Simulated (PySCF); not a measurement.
# CH7GeNSi

The system: CH7GeNSi, a germylene (divalent Ge1, bonded to 1 C + 1 N); neutral, singlet. The structure, one conformer, was relaxed in the gas phase by PBE0-D3(BJ)/def2-SVP. No frequency run checks that it is a minimum.

The strong deshielding of the divalent centre rests on a low-lying excitation, and density functionals tend to overstate it.

SMILES: [CH3][Ge][NH][SiH3]

Coordinates in Å:
```
Ge1    -0.053    1.793   -0.765
N2      0.847    0.204   -1.018
Si3     0.748   -1.342   -0.198
C4     -1.202    1.178    0.752
H5      1.537    0.244   -1.764
H6     -0.627   -1.922   -0.275
H7      1.705   -2.283   -0.857
H8      1.109   -1.232    1.250
H9     -0.585    0.854    1.608
H10    -1.833    0.322    0.454
H11    -1.862    1.990    1.092
```

Shieldings: GIAO PBE0/pcSseg-2. Shifts are against computed references at the same level: C TMS (σ 184.1 ppm), H TMS (σ 31.24 ppm), Si TMS (σ 341.3 ppm). Core levels by delta-SCF with SCAN, pcX-2 on the ionised atom and pcseg-1 elsewhere, spin-free X2C (2p3/2 is the spin-free 2p value less a third of a first-order spin-orbit splitting); from the vacuum level, for chosen atoms.

(1) Give the shieldings and core levels atom by atom.

(2) By CAM-B3LYP/def2-SVPD (TDDFT singlets, Tamm-Dancoff triplets, ionisation by delta-SCF), where does absorption start, and what does vertical ionisation take?

Results:

(1) 
```json
{"atoms": "Ge1", "bonded to": "1 C + 1 N", "σ (ppm)": "463.0", "δ (ppm)": "-", "core level (eV)": "-"}
{"atoms": "N2", "bonded to": "1 Ge + 1 Si + 1 H", "σ (ppm)": "99.5", "δ (ppm)": "-", "core level (eV)": "1s 404.01"}
{"atoms": "Si3", "bonded to": "1 N + 3 H", "σ (ppm)": "409.0", "δ (ppm)": "-67.8", "core level (eV)": "2p3/2 106.94"}
{"atoms": "C4", "bonded to": "1 Ge + 3 H", "σ (ppm)": "158.7", "δ (ppm)": "25.4", "core level (eV)": "1s 289.69"}
{"atoms": "H5", "bonded to": "1 N", "σ (ppm)": "25.39", "δ (ppm)": "5.85", "core level (eV)": "-"}
{"atoms": "H6 H7 H8", "bonded to": "1 Si", "σ (ppm)": "26.37", "δ (ppm)": "4.88", "core level (eV)": "-"}
{"atoms": "H9 H10 H11", "bonded to": "1 C", "σ (ppm)": "30.27", "δ (ppm)": "0.98", "core level (eV)": "-"}
```

Values are those of this one static structure, with the three H of a rotating XH3 group averaged; atoms that internal rotation interchanges would show their mean in an NMR spectrum.

(2) The lowest singlet lies at 3.45 eV (f 0.027), the strongest of the first 6 at 6.74 eV (f 0.310), the lowest triplet at 2.32 eV; vertical ionisation takes 8.56 eV.

Shieldings and excitations lack spin-orbit coupling, which matters at and next to atoms heavier than Zn.

The 3 runs behind this took 65 s in all, one thread each of Intel Xeon 6975P-C on a shared host, launched as `OMP_NUM_THREADS=1 python cluster_run.py task.json out`.
